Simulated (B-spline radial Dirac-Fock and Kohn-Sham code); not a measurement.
Level of theory: independent-particle rates on relativistic LDA orbitals of the hole state (multipoles up to L = 3, Coulomb Auger matrix elements, transition energies from Dirac-Fock); an atomic code on a B-spline grid. Free neutral atoms.

Q: Order these holes by natural width, smallest first.
A. Au L2 (2p1/2)
B. Fe L2 (2p1/2)
C. La M5 (3d5/2)
D. At L3 (2p3/2)
E. Ti L2 (2p1/2)

A: E (0.259 eV), B (0.416 eV), C (0.757 eV), A (5.59 eV), D (6.64 eV).

Values without a named source are computed, but for edge energies of neutral atoms, which are taken from tables.
